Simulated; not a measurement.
The numbers below are computed, except where a source is named.
All-electron atom: Cm1.5+ in [Hg] 5f(up 3.5, down 3.5) 7s2 6p(up 2.75, down 2.75) (fractional occupations, a model configuration).

Code: a radial shooting solver on a logarithmic mesh with Libxc functionals. Model: scalar-relativistic Kohn-Sham, r2SCAN, spin-polarised, spherical densities, finite nucleus; meta-GGA in the generalised Kohn-Sham scheme; Fermi nuclear charge, rms radius 5.8153 fm.

Energy parts (eV):
total: -849050.25
kinetic: 1016076.41
electron-nucleus: -2163710.14
Hartree: 312445.96
exchange-correlation: -13862.48

Orbitals (lengths in bohr, moments of r in powers of bohr; r(90%) holds 90 % of the orbital's charge):
| orbital | occ. | eigenvalue (eV) | r(90%) |
|---|---|---|---|
| 1s | 2 | -128857.7 | 0.0238 |
| 2s | 2 | -24547.45 | 0.0841 |
| 2p | 6 | -20087.06 | 0.0830 |
| 3s | 2 | -6312.048 | 0.204 |
| 3p | 6 | -5082.324 | 0.215 |
| 3d | 10 | -4079.832 | 0.203 |
| 4s | 2 | -1670.344 | 0.427 |
| 4p | 6 | -1268.038 | 0.466 |
| 4d | 10 | -884.6230 | 0.494 |
| 4f | 14 | -487.8329 | 0.504 |
| 5s | 2 | -392.4299 | 0.867 |
| 5p | 6 | -265.9121 | 0.985 |
| 5d | 10 | -137.3119 | 1.17 |
| 5f | 7 | -20.3872 | 1.91 |
| 6s | 2 | -70.8788 | 1.91 |
| 6p | 5.5 | -39.9982 | 2.38 |
| 7s | 2 | -14.2957 | 4.74 |

The highest occupied level is 7s at -14.296 eV. Summed over all electrons, <r^2> = 73.58 bohr^2, which gives a Langevin (diamagnetic) susceptibility term of -58.3 x 10^-6 cm^3/mol. The electron density at the nucleus is 9.647e+06 e/bohr^3 (large components only).

Run time: the run behind this took 0.34 s on one thread (processor not recorded).
